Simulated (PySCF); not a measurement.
Which is lower?

The two ends of one reaction step of CH₈FNSi, singlet (PBE0-D4/def2-TZVP).

A:

Si1  (-1.645, 0.246, 0.077)
F2  (-1.919, -1.202, 0.743)
H3  (-1.233, 0.245, -1.352)
H4  (-0.930, 1.236, 0.924)
H5  (-3.052, 0.760, 0.041)
H6  (0.737, -0.938, 1.162)
N7  (0.564, -0.698, 0.193)
C8  (1.580, 0.204, -0.324)
H9  (0.540, -1.568, -0.326)
H10  (1.556, 1.134, 0.248)
H11  (1.342, 0.451, -1.360)
H12  (2.596, -0.200, -0.288)
(Å)

B:

```json
{"atom": "Si1", "x (Å)": "-1.1648", "y (Å)": "0.7710", "z (Å)": "-0.6008"}
{"atom": "F2", "x (Å)": "-0.6147", "y (Å)": "-1.4349", "z (Å)": "2.1454"}
{"atom": "H3", "x (Å)": "-0.7923", "y (Å)": "1.5402", "z (Å)": "-1.8221"}
{"atom": "H4", "x (Å)": "-1.2372", "y (Å)": "1.7064", "z (Å)": "0.5463"}
{"atom": "H5", "x (Å)": "-2.4544", "y (Å)": "0.0764", "z (Å)": "-0.8255"}
{"atom": "H6", "x (Å)": "-0.4229", "y (Å)": "-1.0854", "z (Å)": "1.2714"}
{"atom": "N7", "x (Å)": "0.0191", "y (Å)": "-0.4545", "z (Å)": "-0.1978"}
{"atom": "C8", "x (Å)": "1.4010", "y (Å)": "-0.0289", "z (Å)": "0.0280"}
{"atom": "H9", "x (Å)": "-0.0180", "y (Å)": "-1.2650", "z (Å)": "-0.8042"}
{"atom": "H10", "x (Å)": "1.4102", "y (Å)": "0.7790", "z (Å)": "0.7626"}
{"atom": "H11", "x (Å)": "1.8947", "y (Å)": "0.3296", "z (Å)": "-0.8819"}
{"atom": "H12", "x (Å)": "1.9848", "y (Å)": "-0.8524", "z (Å)": "0.4430"}
```

Program: PySCF 2.14 with density fitting (its default auxiliary sets; JK sets also for MP2 and CCSD(T)). Basis: def2-TZVPP. Cores are frozen in the correlated methods. B3LYP uses VWN-RPA correlation.

(1) Which structure is lower at CCSD(T), and by how much? (An estimate is asked for; the value comes from the calculation.)

No T1 diagnostic of these runs exceeds 0.010.

## Answers

(1) The calculation gives: A, by 13.68 kcal/mol (electronic energy, against the other). By their contacts, A is a complex of CH₅N ([CH3][NH2]) + SiH₃F ([F][SiH3]) and B is a complex of CH₇NSi ([CH3][NH][SiH3]) + HF.

All methods give the same order:

```tsv
method	E(B) − E(A) (kcal/mol)
SPW92	12.13
PBE-D4	12.10
r2SCAN-D4	14.47
PBE0-D4	12.83
B3LYP-D4	13.12
BHLYP-D4	14.59
wB97M-V	14.95
HF	15.89
MP2	13.02
CCSD	14.08
CCSD(T)	13.68
```

Labels in which every atom is bracketed show which atoms are joined, not bond orders.

For scale, one of the runs: CCSD(T)/def2-TZVPP, 247 basis functions, launched by `OMP_NUM_THREADS=4 python run.py`. Hardware: 4 CPU threads of an Arm Neoverse V1, shared host. Wall time 19 min; peak host memory 5.4 GiB.
